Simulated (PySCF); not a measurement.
Cl2GaH3S, neutral, multiplicity 1. Atoms are numbered in the order given.

```xyz
7

Ga     0.5977    -0.3271     0.0000
H      2.1432    -0.2914     0.0000
Cl    -0.4997    -0.8371     1.8098
Cl    -0.4997    -0.8371    -1.8098
S     -0.1051     2.1900     0.0000
H     -1.0003     1.9270     0.9820
H     -1.0003     1.9270    -0.9820
```

Geometry optimised at r2SCAN-D4/def2-SVP. The structure was generated by enumeration; whether it is a known compound was not checked.

All values below come from IEF-PCM-PBE0/def2-SVP in PySCF.

The values are the electrostatic part of the solvation free energy, E(continuum) − E(gas) at the gas-phase geometry, in a cavity of scaled van der Waals radii (PySCF's table); cavitation and dispersion terms are not included. A continuum can't describe solvent molecules that bind to the metal. In vacuum the orbital gap is 7.99 eV. The dipole moment in vacuum is 3.73 D.

```csv
solvent,ε,ΔG(elec) (kcal/mol),dipole (D),gap (eV)
water,78.36,-8.1,4.63,8.33
cyclohexanone,15.62,-7.5,4.56,8.34
n-hexane,1.88,-3.0,4.07,8.29
```
